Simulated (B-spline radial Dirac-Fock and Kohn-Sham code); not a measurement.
Two-hole binding energies of Ac⁶⁶⁺

System: the Ac⁶⁶⁺ ion, [Ar] 3d5.

Level of theory: multi-electron Dirac-Fock with separately optimised hole states, Breit and Lamb-shift corrections added in first order; a radial finite-basis atomic code. U is the two-hole binding energy less the two single-hole energies, the effective repulsion of the holes after relaxation. Each two-hole energy is an average over J within one jj subconfiguration.

```
          holes  E(a) (eV)  E(b) (eV)  E(ab) (eV)  U (eV)
   1s⁻¹ 2p1/2⁻¹   111695.7    23915.1    136296.1   685.3
   1s⁻¹ 3p1/2⁻¹   111695.7     9005.2    120970.0   269.1
   1s⁻¹ 3p3/2⁻¹   111695.7     8182.6    120107.2   228.9
           2s⁻²    24646.7    24646.7     49689.0   395.7
   2s⁻¹ 2p1/2⁻¹    24646.7    23915.1     48948.8   387.0
        2p1/2⁻²    23915.1    23915.1     48327.2   497.1
2p1/2⁻¹ 2p3/2⁻¹    23915.1    20665.9     44997.2   416.2
   2s⁻¹ 3p1/2⁻¹    24646.7     9005.2     33866.7   214.9
   2p1/2⁻¹ 3s⁻¹    23915.1     9314.4     33437.1   207.6
2p1/2⁻¹ 3p3/2⁻¹    23915.1     8182.6     32303.1   205.4
   2p3/2⁻¹ 3s⁻¹    20665.9     9314.4     30181.8   201.5
        3p1/2⁻²     9005.2     9005.2     18182.6   172.3
3p1/2⁻¹ 3p3/2⁻¹     9005.2     8182.6           ?       ?
        3p3/2⁻²     8182.6     8182.6     16515.3   150.2
```

Q: Give the missing two-hole energy and U.

A: E(ab) = 17342.2 eV and U = 154.5 eV.

Values without a named source are computed, but for edge energies of neutral atoms, which are taken from tables.
